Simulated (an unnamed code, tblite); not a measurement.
Cost and result up the ladder for Ga(NH2tBu)Cl3 (C4H11Cl3GaN) (20 atoms). Charge 0, multiplicity 1. Geometry: PBE-D4/def2-SVP.

```
atom    x (Å)    y (Å)    z (Å)
 Ga1   0.5188   1.5462   2.0575
  N2   0.0292  -0.1992   1.0172
  C3  -0.1227  -0.3659  -0.4783
  C4  -0.4724  -1.8373  -0.7524
  C5  -1.2526   0.5547  -0.9522
  C6   1.2086   0.0053  -1.1405
  H7   0.7407  -0.8644   1.3637
  H8  -0.8432  -0.4965   1.4856
  H9   0.3287  -2.5175  -0.3953
 H10  -0.5954  -2.0071  -1.8401
 H11  -1.4234  -2.1263  -0.2584
 H12  -2.2111   0.3112  -0.4490
 H13  -1.0259   1.6177  -0.7443
 H14  -1.4013   0.4295  -2.0422
 H15   1.4817   1.0596  -0.9446
 H16   2.0375  -0.6305  -0.7669
 H17   1.1335  -0.1438  -2.2350
Cl18   0.3986   0.5748   4.0183
Cl19  -1.0572   2.9927   1.6406
Cl20   2.5278   2.0969   1.4164
```

The unnamed code on 2 threads of AMD EPYC 7R13 on a shared host and a share (18 GiB) of an NVIDIA H100 80GB HBM3; xTB runs through tblite. Times are rough, summed over both states, and most runs start from the orbitals of an earlier one. No level here is sound enough to serve as a yardstick. The other state is a triplet.

The xTB rows come from tblite. HOMO above LUMO, or a gap near zero within one spin, warns that the state may not be the lowest or that an electron is smeared out.

xTB has no spin-polarisation term.

| level | functions | wall time | vertical triplet (eV) | remarks |
| --- | --- | --- | --- | --- |
| GFN2-xTB | 67 | – | 5.51 | – |
| GFN1-xTB | 78 | – | 6.05 | – |
| PBE-D4/def2-TZVP (with forces) | 380 | 12 s | 5.60 | gap within one spin near zero (triplet) |
| r2SCAN-D4/def2-TZVP | 380 | 14 s | 6.06 | – |
